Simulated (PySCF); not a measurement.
## Computed properties of Al(F)2(OH)(NH3) (AlF₂H₄NO), SMILES N.[Al]([F])([OH])[F] (of its parts, which are bonded in the computed structure), neutral, multiplicity 1

Al(F)2(OH)(NH3) (AlF2H4NO), SMILES N.[OH][Al]([F])[F] (of its parts, which are bonded in the computed structure), neutral, multiplicity 1. Geometry optimised at r2SCAN-D4/def2-SVP. One conformer was computed; it need not be the lowest. All values are computed for the isolated molecule unless a solvent is named; none is compared with measurement here.

**Structure.** The optimised structure has Cs symmetry. All 21 harmonic modes at r2SCAN-D4/def2-SVP (PySCF) are real, so it is a minimum.

**Vibrations.** The strongest infrared lines (harmonic, unscaled, degenerate partners summed) lie at 1196 cm⁻¹ (227 km/mol, H 81 %, N 19 %), 917 cm⁻¹ (179 km/mol, Al 51 %, O 28 %, F 14 %), 901 cm⁻¹ (166 km/mol, Al 53 %, F 44 %). The softest mode is at 121 cm⁻¹ and the zero-point energy is 36.2 kcal/mol.

**Electronic structure.** PBE0/def2-TZVP (PySCF) places the frontier levels at -8.52 and -0.24 eV, a gap of 8.28 eV, and gives a dipole moment of 4.92 D and a mean polarisability of 32.9 bohr³. PBE/def2-TZVP (PySCF) at the same geometry gives -6.75 and -1.09 eV, so its gap is 2.62 eV narrower. An orbital gap is neither the optical nor the fundamental gap.

**Excitations.** TDDFT-B3LYP/def2-SVPD (PySCF) has S1 at 6.58 eV (188 nm, f = 0.019, weak); the most intense of the 10 singlets computed lies at 8.42 eV (f = 0.14). T1 (TDA) is at 6.44 eV. TDDFT-PBE/def2-SVPD (PySCF) puts S1 at 5.61 eV. No vertical singlet excitation falls in the visible range (under 3.1 eV).

**NMR.** GIAO shifts at PBE0/pcSseg-1 (PySCF) (non-relativistic, atoms alike by connectivity averaged): ¹H from 1.0 to 2.3 ppm against TMS; ¹⁹F at -203.5 ppm against CFCl3.
